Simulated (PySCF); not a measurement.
Two-component Hartree-Fock for Rf(79+) (rutherfordium, charge +79)

Start: [Ar] 3d7; 3d3/2 filled at m_j = -3/2, -1/2, +1/2, +3/2; 3d5/2 filled at m_j = +1/2, +3/2, +5/2. Calculated with PySCF 2.14 in an even-tempered Gaussian basis (15 s from 32 bohr⁻², ratio 2.8; 13 p from 42 bohr⁻², ratio 2.8; 8 d from 42 bohr⁻², ratio 2.8; 3 f from 140 bohr⁻², ratio 3): generalised Hartree-Fock with the X2C-1e Hamiltonian and a Gaussian nucleus; one run each with spin-orbit coupling (SO) switched off, then screened by Boettger's factors.

| spinor shell | electrons | ε, spin-free (eV) | ε, screened SO (eV) | weight of nominal j (screened SO) | rms radius, screened SO (bohr) |
| --- | --- | --- | --- | --- | --- |
| 1s1/2 | 2 | -164302.5 | -164121.0 | 1.000 | 0.0125 |
| 2s1/2 | 2 | -37409.9 | -37348.6 | 1.000 | 0.0506 |
| 2p1/2 | 2 | -30909.7 | -36404.1 | 1.000 | 0.0418 |
| 3s1/2 | 2 | -13961.5 | -13943.1 | 1.000 | 0.127 |
| 3p1/2 | 2 | -12134.1 | -13550.2 | 1.000 | 0.120 |
| 3p3/2 | 4 | -12134.1 | -11662.2 | 1.000 | 0.140 |
| 3d3/2 | 4 | -10936.8 | -11139.6 | 0.999 | 0.119 |
| 3d5/2 | 3 | -10936.8 | -10788.3 | 1.000 | 0.124 |

(1) Where does 2p3/2 lie, and what is the 2p spin-orbit splitting (screened SO)?

```tsv
quantity	spin-free	screened SO
E (hartree)	-31497.50027	-31708.79051
M_J	9/2	9/2
⟨J²⟩	24.750	24.750
⟨L²⟩	12.000	16.978
⟨S²⟩	3.750	2.591
```

Each row is a mean over spinors that exchange with the open shell spreads, by up to 59.757 eV (3p3/2).

Breit and QED terms are absent; they matter most for the inner s and p1/2 levels.

Densities and radii are taken from the X2C orbitals without a picture-change correction, which distorts them close to the nucleus.

Without spin-orbit coupling the j labels of p, d and f shells carry no meaning; the spin-free column gives the mean over the occupied spinors of each nl shell.

Results:

(1) At -29155.8 eV, 7248.3 eV above 2p1/2.

Time and hardware: of two timed runs behind this, the shorter took 4.4 s of wall time and the longer 8.7 s, on one thread of Intel Xeon 6975P-C. The hosts were shared, so the times are rough. Work shared with other runs, such as the integrals, isn't counted.
